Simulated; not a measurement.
The numbers below are computed, except where a source is named.
Species: Co III. Configuration: [Ne] 3s2 3p5.5 3d7 4p0.5 (fractional occupations, a model configuration). Code: a radial shooting solver on a logarithmic mesh with Libxc functionals. Model: non-relativistic Kohn-Sham, PBE, spin-polarised, spherical densities, point nucleus; open shells are filled with parallel spins first.

Unscreened Slater integrals over Kohn-Sham orbitals (hartree). They are taken over the spin-up orbitals.

| integral | value |
|---|---|
| F0(4p,4p) | 0.32143 |
| F2(4p,4p) | 0.17055 |
| F0(4p,3d) | 0.41204 |
| F2(4p,3d) | 0.093713 |
| G1(4p,3d) | 0.038867 |
| G3(4p,3d) | 0.033143 |
| F0(4p,3p) | 0.41823 |
| F2(4p,3p) | 0.078548 |
| G0(4p,3p) | 0.019886 |
| G2(4p,3p) | 0.022869 |
| F0(4p,3s) | 0.41944 |
| G1(4p,3s) | 0.022590 |
| F0(3d,3d) | 0.96169 |
| F2(3d,3d) | 0.44505 |
| F4(3d,3d) | 0.27690 |
| F0(3d,3p) | 1.0287 |
| F2(3d,3p) | 0.48645 |
| G1(3d,3p) | 0.60144 |
| G3(3d,3p) | 0.36515 |
| F0(3d,3s) | 1.0471 |
| G2(3d,3s) | 0.45586 |
| F0(3p,3p) | 1.1130 |
| F2(3p,3p) | 0.55716 |
| F0(3p,3s) | 1.1338 |
| G1(3p,3s) | 0.75134 |
| F0(3s,3s) | 1.1566 |

Derived for the open shells (J is the average intra-shell exchange parameter used in DFT+U). 3p: J = F2/5 = 0.1114 hartree. 3d: Racah B = F2/49 - 5 F4/441 = 0.005943 hartree, C = 35 F4/441 = 0.02198 hartree, C/B = 3.70, F4/F2 = 0.622, J = (F2 + F4)/14 = 0.05157 hartree. 4p: J = F2/5 = 0.03411 hartree.

Time and hardware: the run behind this took 0.19 s of wall time on one thread (processor not recorded).
